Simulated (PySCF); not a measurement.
Positional isomers: benzothiophene cyano+silyl. All species are isolated molecules in the gas phase. Strings in code marks are SMILES.

Computed with PySCF with PBE-D3(BJ)/def2-TZVP // PBE-D3(BJ)/def2-SVP. All candidates: neutral, multiplicity 1. Excitations are Tamm–Dancoff values on a coarser integration grid. The basis has no diffuse functions, so Rydberg states are missing or too high.

| Quantity | Value |
|---|---|
| dipole moment | 5.60 D |
| S1 excitation (TDA) | 3.86 eV |
| HOMO–LUMO gap | 3.26 eV |

**Question.** Say which member has these values.
A) `N#Cc1cc2sccc2cc1[SiH3]`
B) `N#Cc1cc2cccc([SiH3])c2s1`
C) `N#Cc1cc2cc([SiH3])ccc2s1`
D) `N#Cc1c([SiH3])ccc2sccc12`

**Answer.** A, `N#Cc1cc2sccc2cc1[SiH3]`. The others give `N#Cc1cc2cc([SiH3])ccc2s1`: 4.27 D, 3.81 eV, 3.17 eV; `N#Cc1c([SiH3])ccc2sccc12`: 4.29 D, 3.67 eV, 3.12 eV; `N#Cc1cc2cccc([SiH3])c2s1`: 5.02 D, 3.80 eV, 3.16 eV
